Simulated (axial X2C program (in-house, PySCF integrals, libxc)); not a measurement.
## How the levels of PaF⁺ (f1 s1 d(πδ)1 orbitals) move with the bond length

Calculated with an in-house all-electron X2C program for linear molecules (integrals from PySCF): two-component X2C with atomic mean-field Coulomb and Gaunt terms, basis Pa dyall-v3z, F dyall-v3z (cores contracted in-house). Orbitals come from Hartree–Fock averaged over the configuration Pa f1 s1 d(πδ)1; CI then distributes these electrons over the f, s, d(πδ) shells of Pa.

At R = 2.001 Å:

| Ω | energy (cm⁻¹) | g∥ | configuration |
| --- | --- | --- | --- |
| 7/2 | 0 | 4.29 | 98% f1 s1 d(πδ)1 |
| 9/2 | 1824 | 8.35 | 97% f1 s1 d(πδ)1 |
| 5/2 | 2380 | 2.44 | 90% f1 s1 d(πδ)1 |
| 1/2 | 2928 | 1.63 | 92% f1 s1 d(πδ)1 |
| 3/2 | 3505 | 3.08 | 84% f1 s1 d(πδ)1 + 8% f1 d(πδ)2 |
| 7/2 | 3746 | 6.33 | 90% f1 s1 d(πδ)1 + 6% f1 d(πδ)2 |
| 1/2 | 3825 | 0.05 | 89% f1 s1 d(πδ)1 |
| 3/2 | 4011 | 1.61 | 80% f1 s1 d(πδ)1 + 8% s1 d(πδ)2 |
| 5/2 | 4221 | 4.48 | 59% f1 s1 d(πδ)1 + 21% f1 d(πδ)2 |
| 11/2 | 4612 | 12.18 | 97% f1 s1 d(πδ)1 |
| 1/2 | 5091 | 1.26 | 72% f1 s1 d(πδ)1 + 16% f2 s1 |
| 9/2 | 5179 | 9.89 | 82% f1 s1 d(πδ)1 + 12% f1 d(πδ)2 |
| 7/2 | 5459 | 6.14 | 73% f1 s1 d(πδ)1 + 13% f1 d(πδ)2 |
| 3/2 | 5476 | 1.61 | 48% f1 s1 d(πδ)1 + 27% f1 s2 |

g∥ is the magnitude of 2⟨Lz + ge Sz⟩ for the +Ω component. The lowest 14 levels at most are listed.

At R = 2.361 Å:

| Ω | energy (cm⁻¹) | g∥ | configuration |
| --- | --- | --- | --- |
| 7/2 | 0 | 4.48 | 92% f1 s1 d(πδ)1 |
| 9/2 | 1882 | 8.31 | 87% f1 s1 d(πδ)1 + 7% f1 d(πδ)2 |
| 5/2 | 2210 | 3.13 | 65% f1 s1 d(πδ)1 + 19% f1 d(πδ)2 |
| 1/2 | 2672 | 1.14 | 84% f1 s1 d(πδ)1 + 12% f1 d(πδ)2 |
| 3/2 | 2750 | 2.96 | 67% f1 s1 d(πδ)1 + 24% f1 d(πδ)2 |
| 9/2 | 2831 | 6.56 | 87% f1 d(πδ)2 + 6% f1 s1 d(πδ)1 |
| 5/2 | 3379 | 3.58 | 65% f1 s1 d(πδ)1 + 29% f1 d(πδ)2 |
| 3/2 | 3520 | 1.53 | 77% f1 s1 d(πδ)1 + 12% f1 d(πδ)2 |
| 7/2 | 3574 | 6.01 | 69% f1 s1 d(πδ)1 + 26% f1 d(πδ)2 |
| 1/2 | 3588 | 0.39 | 84% f1 s1 d(πδ)1 + 10% f1 d(πδ)2 |
| 7/2 | 4191 | 5.43 | 53% f1 d(πδ)2 + 29% f1 s1 d(πδ)1 |
| 1/2 | 4363 | 1.12 | 66% f1 s1 d(πδ)1 + 23% f2 s1 |
| 5/2 | 4412 | 3.99 | 50% f1 s1 d(πδ)1 + 24% f2 s1 |
| 11/2 | 4784 | 11.76 | 76% f1 s1 d(πδ)1 + 19% f1 d(πδ)2 |

The lowest level lies 9402 cm⁻¹ above the lowest at the first distance.

Question: How does the gap from the lowest to the fifth level change between the two distances?

Answer: From 3505 to 2750 cm⁻¹, a factor of 0.78.

Dynamic correlation is missing, so gaps between terms are too wide and other configurations may lie lower; the lowest level listed is that of this model, not necessarily the ground state. At most 4 roots were kept for each Ω > 0 (twice that for Ω = 0) within 2.2 eV of the lowest, so higher up levels can be missing between those listed; levels with Ω > 0 are doubly degenerate and listed once, Ω = 0 levels singly. Some active spinors are only partly of the character that their shell is named for, so the shell names and counts are nominal.

Time and hardware: of two timed runs behind this (inputs of 2 atoms), the shorter needed 3.8 s of wall time and the longer 4.8 s, on one thread of Arm Neoverse N1. The hosts were shared with other jobs.
